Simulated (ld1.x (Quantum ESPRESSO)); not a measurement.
## Building the ultrasoft potential for Dy (PBE, scalar-relativistic).

ld1.x (Quantum ESPRESSO) 7.5 was run on this input:

```
&input
   title='Dy', zed=66., rel=1, dft='PBE', iswitch=3,
   config='[Xe] 4f10 5d0 6s2 6p0',
   nld=4, rlderiv=3.35, eminld=-6.0, emaxld=5.0, deld=0.02
 /
 &inputp
   pseudotype=3, tm=.true., lloc=-1, rcloc=1.45,
   nlcc=.true., new_core_ps=.true.,
   which_augfun='PSQ', rmatch_augfun_nc=.true.,
   file_pseudopw='Dy.UPF', file_wfcaegen='ae.wfc', file_wfcncgen='nc.wfc', file_beta='beta', file_chi='chi', file_wfcusgen='us.wfc'
 /
8
5S  1  0   2.00   0.00  2.05  2.70  0.0
6S  2  0   2.00   0.00  2.05  2.70  0.0
5P  2  1   6.00   0.00  2.05  2.35  0.0
6P  3  1   0.00   0.00  2.05  2.35  0.0
5D  3  2   0.00   0.00  2.55  3.10  0.0
5D  3  2   0.00   0.60  2.55  3.10  0.0
4F  4  3  10.00   0.00  1.00  1.15  0.0
4F  4  3   0.00   1.55  1.00  1.15  0.0
 &test
   configts(1)='4f10 5s2 5p6 5d0 6s2 6p0'
 /
```

Command:

```bash
ld1.x < Dy.in > Dy.out
```

Resulting log (shortened: banner, matrices, multipoles, cross overlaps and the repeated all-electron block are left out):

```
Program LD1 v.7.5
     --------------------------- All-electron run ----------------------------

     Dy
     scalar relativistic calculation

     atomic number is 66.00
     dft =PBE   lsd =0 sic =0 latt =0  beta=0.20 tr2=1.0E-14
     Exchange-correlation= PBE
                           (   1   4   3   4   0   0   0)
     mesh =1265 r(mesh) = 100.51885 a.u. xmin = -7.00 dx = 0.01250
     1 Ry =  13.60569312 eV, c = 137.03599908

     n l     nl                  e(Ry)          e(Ha)          e(eV)
     1 0     1S 1( 2.00)     -3944.1473     -1972.0737    -53662.8578
     2 0     2S 1( 2.00)      -656.7874      -328.3937     -8936.0482
     2 1     2P 1( 6.00)      -582.7096      -291.3548     -7928.1676
     3 0     3S 1( 2.00)      -146.1942       -73.0971     -1989.0740
     3 1     3P 1( 6.00)      -123.4577       -61.7288     -1679.7271
     4 0     4S 1( 2.00)       -28.9153       -14.4576      -393.4120
     4 1     4P 1( 6.00)       -21.4321       -10.7160      -291.5981
     3 2     3D 1(10.00)       -94.2416       -47.1208     -1282.2229
     5 0     5S 1( 2.00)        -3.5954        -1.7977       -48.9178
     5 1     5P 1( 6.00)        -1.8631        -0.9315       -25.3485
     4 2     4D 1(10.00)       -11.2462        -5.6231      -153.0128
     4 3     4F 1(10.00)        -0.2284        -0.1142        -3.1081
     5 2     5D 1( 0.00)        -0.0860        -0.0430        -1.1706
     6 0     6S 1( 2.00)        -0.2753        -0.1377        -3.7460
     6 1     6P 1( 0.00)        -0.0852        -0.0426        -1.1592

     final scf error:  4.5E-15 reached in  29 iterations

     Etot =  -24314.518395 Ry,  -12157.259197 Ha, -330815.875713 eV

     Ekin =   26234.785417 Ry,   13117.392708 Ha,  356942.439526 eV
     Encl =  -59505.737388 Ry,  -29752.868694 Ha, -809616.801953 eV
     Eh   =    9482.429443 Ry,    4741.214722 Ha,  129015.025066 eV
     Exc  =    -525.995867 Ry,    -262.997934 Ha,   -7156.538353 eV

     normalization and overlap integrals

     s(1S/1S) =  1.000000  <r> =   0.0211  <r2> =    0.0006  r(max) =   0.0134
     s(2S/2S) =  1.000000  <r> =   0.0898  <r2> =    0.0095  r(max) =   0.0760
     s(2P/2P) =  1.000000  <r> =   0.0795  <r2> =    0.0077  r(max) =   0.0614
     s(3S/3S) =  1.000000  <r> =   0.2345  <r2> =    0.0628  r(max) =   0.2145
     s(3P/3P) =  1.000000  <r> =   0.2334  <r2> =    0.0631  r(max) =   0.2118
     s(4S/4S) =  1.000000  <r> =   0.5299  <r2> =    0.3169  r(max) =   0.4955
     s(4P/4P) =  1.000000  <r> =   0.5616  <r2> =    0.3588  r(max) =   0.5145
     s(3D/3D) =  1.000000  <r> =   0.2121  <r2> =    0.0528  r(max) =   0.1734
     s(5S/5S) =  1.000000  <r> =   1.3013  <r2> =    1.9082  r(max) =   1.1593
     s(5P/5P) =  1.000000  <r> =   1.5468  <r2> =    2.7304  r(max) =   1.3302
     s(4D/4D) =  1.000000  <r> =   0.6098  <r2> =    0.4317  r(max) =   0.5341
     s(4F/4F) =  1.000000  <r> =   0.8818  <r2> =    1.0934  r(max) =   0.5408
     s(5D/5D) =  1.000000  <r> =   3.5232  <r2> =   16.1394  r(max) =   2.1124
     s(6S/6S) =  1.000000  <r> =   4.1141  <r2> =   19.3101  r(max) =   3.4828
     s(6P/6P) =  1.000000  <r> =   5.9474  <r2> =   40.9488  r(max) =   4.8203

     ------------------------ End of All-electron run ------------------------

     --------------------- Generating US pseudopotential ---------------------

      Generating local potential from pseudized AE potential:
      Matching radius rcloc =   1.4500

      Local pseudo, rcloc= 1.434 Estimated cut-off energy=    12.14 Ry

      Computing core charge for nlcc:

       r > 0.75 : true rho core
      Core charge pseudized with two Bessel functions
      Integrated core pseudo-charge :  27.09
      Wfc-us  5S rcutus= 2.679  Estimated cut-off energy=     8.13 Ry
      Wfc-us  6S rcutus= 2.679  Estimated cut-off energy=    16.55 Ry
      Wfc-us  5P rcutus= 2.364  Estimated cut-off energy=    15.14 Ry
      Wfc-us  6P rcutus= 2.364  Estimated cut-off energy=    27.63 Ry
      Wfc-us  5D rcutus= 3.112  Estimated cut-off energy=    11.67 Ry
      Wfc-us  5D rcutus= 3.112  Estimated cut-off energy=    17.70 Ry
      Wfc-us  4F rcutus= 1.145  Estimated cut-off energy=   120.37 Ry
      Wfc-us  4F rcutus= 1.145  Estimated cut-off energy=   150.44 Ry

     Q pseudized with Bessel functions
     Expected ecutrho=     592.8085 due to l1=  3   l2=  3

     ------------------- End of pseudopotential generation -------------------

     Computing logarithmic derivative in   3.33381
     Computing logarithmic derivative in   3.33381
     Computing the partial wave expansion
     R is outside the sphere for l=    0 j= 0.00
     R is outside the sphere for l=    0 j= 0.00
     R is outside the sphere for l=    1 j= 0.00
     R is outside the sphere for l=    1 j= 0.00
     R is outside the sphere for l=    2 j= 0.00
     R is outside the sphere for l=    2 j= 0.00
     R is outside the sphere for l=    3 j= 0.00
     R is outside the sphere for l=    3 j= 0.00

     ---------------------- Testing the pseudopotential ----------------------

     Dy
     scalar relativistic calculation

     atomic number is 66.00   valence charge is 20.00
     dft =PBE   lsd =0 sic =0 latt =0  beta=0.20 tr2=1.0E-14
     mesh =1265 r(mesh) = 100.51885 xmin = -7.00 dx = 0.01250

     n l     nl             e AE (Ry)        e PS (Ry)    De AE-PS (Ry)
     4 3     4F   1(10.00)       -0.22844       -0.22838       -0.00006
     1 0     5S   1( 2.00)       -3.59539       -3.59528       -0.00011
     2 1     5P   1( 6.00)       -1.86308       -1.86298       -0.00011
     3 2     5D   1( 0.00)       -0.08603       -0.08599       -0.00005
     2 0     6S   1( 2.00)       -0.27532       -0.27530       -0.00002
     3 1     6P   1( 0.00)       -0.08520       -0.08519       -0.00001

     eps = 1.1E-15  iter = 12

     Etot =  -24314.518395 Ry,  -12157.259197 Ha, -330815.875713 eV
     Etotps =  -411.394074 Ry,    -205.697037 Ha,   -5597.301527 eV

     Ekin =     116.362364 Ry,      58.181182 Ha,    1583.190620 eV
     Encl =    -732.753754 Ry,    -366.376877 Ha,   -9969.622713 eV
     Ehrt =     288.393215 Ry,     144.196607 Ha,    3923.789581 eV
     Ecxc =    -155.226420 Ry,     -77.613210 Ha,   -2111.963032 eV
     (Ecc =    -106.618395 Ry,     -53.309198 Ha,   -1450.617164 eV)
     Epseu=      71.830520 Ry,      35.915260 Ha,     977.304017 eV

     ---------------------- End of pseudopotential test ----------------------
```

Note: ghost state, extra bound levels that the all-electron valence spectrum of the same l lacks: d at -5.6 eV (s, p not tested). A true bound ghost makes a file unfit for plane-wave use. Its overlap operator is not positive definite in a basis up to 400 Ry (lowest eigenvalue s -0.10, p -0.16), so the file is unfit for use: the generalised eigenproblem breaks down once the basis is large enough, and its test numbers describe a broken file.

Generation and configuration tests took about 3.4 s on one core of a shared server CPU.

Transferability test of the new file with ld1.x, input:

```
&input
   title='Dy', zed=66., rel=1, dft='PBE', iswitch=2,
   config='[Xe] 4f10 5d0 6s2 6p0'
 /
 &test
   file_pseudo='Dy.UPF', nconf=8,
   configts(1)='4f10 5s2 5p6 5d0 6s2 6p0',
   configts(2)='4f10 5s2 5p6 5d0 6s1 6p0',
   configts(3)='4f10 5s2 5p6 5d0 6s0 6p0',
   configts(4)='4f9 5s2 5p6 5d0 6s0 6p0',
   configts(5)='4f10 5s2 5p6 5d0 6s0 6p2',
   configts(6)='4f9 5s2 5p6 5d0 6s2 6p0',
   configts(7)='4f10 5s2 5p6 5d0 6s1 6p1',
   configts(8)='4f8 5s2 5p6 5d0 6s0 6p0'
 /
```

```bash
ld1.x < Dy.test.in > Dy.test.out
```

Pseudopotential blocks of its output, shortened (energy terms left out):

```
     ---------------------- Testing the pseudopotential ----------------------

     n l     nl             e AE (Ry)        e PS (Ry)    De AE-PS (Ry)
     4 3     4F   1(10.00)       -0.22844       -0.22838       -0.00006
     1 0     5S   1( 2.00)       -3.59539       -3.59528       -0.00011
     2 1     5P   1( 6.00)       -1.86308       -1.86298       -0.00011
     3 2     5D   1( 0.00)       -0.08603       -0.08599       -0.00005
     2 0     6S   1( 2.00)       -0.27532       -0.27530       -0.00002
     3 1     6P   1( 0.00)       -0.08520       -0.08519       -0.00001

     eps = 9.6E-16  iter = 12

     Etot =  -24314.518395 Ry,  -12157.259197 Ha, -330815.875713 eV
     Etotps =  -411.394074 Ry,    -205.697037 Ha,   -5597.301530 eV

     ---------------------- End of pseudopotential test ----------------------
```

The test run then stopped with an error in normalize: “negative norm?”.
